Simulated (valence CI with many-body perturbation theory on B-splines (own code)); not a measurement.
## Md86+ in brief

Level of theory: relativistic CI+MBPT: five valence electrons over a frozen Dirac-Fock core [Ne], radial functions for each j: 9 s, 9 p, 8 d, 6 f, 3 g, 1 h, with the one-electron correlation potential Σ1, the two-electron term Σ2, the three-electron term Σ3, Breit, model QED; selected CI, second order for the rest (own B-spline code, finite nucleus).

No measured spectrum was set against this ion. As an estimate, large intervals hold to a few tenths of a per cent, small ones and those within an open d or f shell to about a per cent. Among the levels kept, up to 620 cm⁻¹ of a level comes from second order outside the variational space, and about a tenth of that is noise between levels of different J, which matters for small intervals.

Levels are named by their leading jj configuration (3d3/2^4 stands for four electrons in 3d with j = 3/2), which in mixed levels can hold well under half, so a name can repeat and another be missing.

Rates and lifetimes use the calculated energies. Strong lines usually hold to 10 to 20 %, long lifetimes can be off by a factor of two.

What is the ground level?

(3s^2 3p1/2^2 3p3/2) J=3/2, composition 49 % 3s²3p³ ²P° + 28 % 3s²3p³ ²D° + 23 % 3s²3p³ ⁴S°, g = 1.313.

How well does LS coupling describe the low levels?

Among the lowest 20 levels the leading LS term, summed over configurations, holds 49 % on average. For single configurations the figures are 46 % in LS and 89 % in jj coupling. Terms mix most in the J = 7/2 level at 2315.1 eV, where the leading one holds 28 %.

Name the longest-lived excited levels whose lifetime is computed, and their main decay.

(3s^2 3p1/2 3p3/2 3d5/2) J=9/2 at 2358.5 eV lives 478 ps, mostly by E2 to (3s^2 3p1/2^2 3d5/2) J=5/2; (3s^2 3p1/2 3p3/2 3d3/2) J=7/2 at 2017.0 eV lives 124 ps, mostly by E1 to (3s^2 3p1/2 3p3/2^2) J=5/2.

What is the ionisation energy?

12685 eV; NIST lists 12680 ± 240 eV (theoretical).

What are the static dipole polarisabilities of the lowest levels?

(3s^2 3p1/2^2 3p3/2) J=3/2 0.000490 (tensor 2.9e-05) bohr³, of which the core gives 1.02e-05.

Among levels below 2825.0 eV, which E1 lines absorb most strongly from the ground level?

to (3s^2 3p1/2 3p3/2 3d3/2) J=3/2 at 0.5914 nm, f = 0.658; to (3s^2 3p1/2 3p3/2 3d3/2) J=5/2 at 0.5998 nm, f = 0.448; to (3s^2 3p1/2 3p3/2 3d3/2) J=1/2 at 0.5934 nm, f = 0.220.

Where does the other parity begin?

At (3s^2 3p1/2^2 3d3/2) J=3/2, 344.7 eV.

The calculation behind this took 2.9 min of wall time on one thread of Arm Neoverse V1. The host was shared, so the time is rough.
